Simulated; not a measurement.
Results of a calculation; reference values are marked as such.
The thorium ion Th2+ inside a hard spherical wall (all orbitals vanish at R), configuration held at [Rn] 5f1 6d1 and not refilled when levels cross. Level of theory: scalar-relativistic Kohn-Sham, PBE, spin-polarised, spherical densities, finite nucleus; open shells are filled with parallel spins first (spin-orbit coupling, left out, can overturn this in heavy ions); Fermi nuclear charge, rms radius 5.7848 fm (a radial shooting solver on a logarithmic mesh with Libxc functionals). Eigenvalues in eV for spin up, with the zero of energy where the potential of the charges vanishes at infinity; a dash marks a level that is unbound or too diffuse for the functional's potential to be trusted. A positive occupied level is held by the wall or, in an anion where self-interaction has pushed it up, behind a barrier. The pressure on the wall is -dE/dV.

R (bohr)  E (hartree)  kinetic (hartree)    e(6s)    e(6p)  e(7s, empty)    e(6d)    e(5f)  e(7p, empty)  pressure (GPa)
free      -26432.8120          30776.003  -56.220  -34.373       -14.608  -14.151  -14.047       -10.069               0
20        -26432.8120          30776.003  -56.220  -34.373       -14.608  -14.151  -14.047       -10.069        < 0.0001
8         -26432.8115          30776.009  -56.188  -34.345       -14.533  -14.115  -14.016        -9.694          0.0315
6         -26432.8011          30776.082  -55.900  -34.089       -13.568  -13.689  -13.717        -7.259            1.04
5         -26432.7631          30776.321  -55.289  -33.536       -11.065  -12.583  -13.035        -2.533            7.18
3.5       -26432.1260          30780.043  -50.587  -28.419         9.526   -3.034   -7.332        27.512             258
3         -26430.9055          30786.307  -44.933  -21.298        34.045    8.837   -0.608        58.898            1050
2.5       -26427.0924          30803.601  -31.413   -3.335        88.447   36.419   13.688        124.26            4900
1.5       -26354.7765          31065.111   159.37   233.63        609.29   328.94   145.74        700.27          249000

Timing: 9 timed runs behind this took 0.34 to 0.41 s of wall time each (median 0.37 s), on one thread of Intel Xeon Platinum 8488C. The hosts were shared with other jobs.
